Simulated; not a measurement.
C₂H₆BN, singlet, at a GFN2-xTB geometry; CASSCF(2,3)/6-31G run with an electronic-structure code.

Input for the program:
Input:
```yaml
crystal:
  periodic: [false, false, false]
  atoms:
    - {symbol: B, position_ang: [1.88954081, 0.12744694, 0.86975895]}
    - {symbol: H, position_ang: [2.32997079, -0.98076017, 0.84797049]}
    - {symbol: H, position_ang: [2.50728023, 0.88742641, 0.18901999]}
    - {symbol: H, position_ang: [1.70849842, 0.53483560, 1.97602946]}
    - {symbol: C, position_ang: [-1.78097228, -0.12012414, -0.81978466]}
    - {symbol: C, position_ang: [-0.48140317, -0.03246998, -0.22159072]}
    - {symbol: N, position_ang: [0.56134416, 0.03786189, 0.25838770]}
    - {symbol: H, position_ang: [-2.07514141, -1.16585588, -0.91337929]}
    - {symbol: H, position_ang: [-1.76372710, 0.33599413, -1.80999122]}
    - {symbol: H, position_ang: [-2.50974141, 0.40165670, -0.19890576]}
basis:
  gaussian:
    orbitals: 6-31G
hamiltonian:
  xc: hf
magnetization: {spin_polarized: false}
correlation: {active_space: {window: {electrons: 2, orbitals: 3}}}
```

What the program printed (banner, timings and long lists left out):

```
Functional definition: HF
704 factors; integrals over basis functions are off by at most 2.0e-4 eV
mean field evaluation 1: about -4303.3702 eV, gradient 3.0e1 eV
mean field evaluation 2: about -4303.3766 eV, gradient 3.0e1 eV
mean field evaluation 4: about -4306.1236 eV, gradient 3.6e0 eV
mean field evaluation 8: about -4306.1778 eV, gradient 7.2e-6 eV
mean field -4306.17757599 eV, -158.2491070856 hartree, gradient 2.9e-6 eV, S^2 0.000000; 0 other end points of the search recorded, 0 dependent functions left out
reference -4306.17757599 eV, -158.2491070856 hartree; 15, 15 occupied and 33, 33 virtual orbitals, 704 factors
state -4306.99993429 eV, -158.2793281957 hartree
Total energy: -4306.99993429 eV, -158.2793281957 hartree
```
